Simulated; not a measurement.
Results of a calculation; reference values are marked as such.
Correlation energies from several functionals, in hartree. Species: Te4+ [Kr] 4d10 5s2; Sn2+ [Kr] 4d10 5s2; P [Ne] 3s2 3p3. Level of theory: non-relativistic Kohn-Sham, r2SCAN, spin-polarised, spherical densities, point nucleus; meta-GGA in the generalised Kohn-Sham scheme (a radial shooting solver on a logarithmic mesh with Libxc functionals). Every spin shell is full or empty, so the densities are truly spherical. Functionals are evaluated on that one density, not self-consistently.

functional     Te4+     Sn2+         P
PW92        -4.7785  -4.6738   -1.1132
PZ          -4.7777  -4.6723   -1.1084
Chachiyo    -4.7188  -4.6132   -1.0907
LYP         -2.5128  -2.4751  -0.56708
P86         -3.0016  -2.9453  -0.59659
AM05        -4.4561  -4.3547   -1.0077
OP (B88)    -2.4457  -2.4046  -0.54372
TPSS        -2.6492  -2.6012  -0.53143
r2SCAN      -2.6529  -2.6083  -0.52758
B95         -3.2655  -3.1792  -0.60166
Tao-Mo      -2.5607  -2.5119  -0.47971

Time and hardware: 3 timed runs behind this took 0.14 to 0.22 s of wall time each, on one thread (processor not recorded).
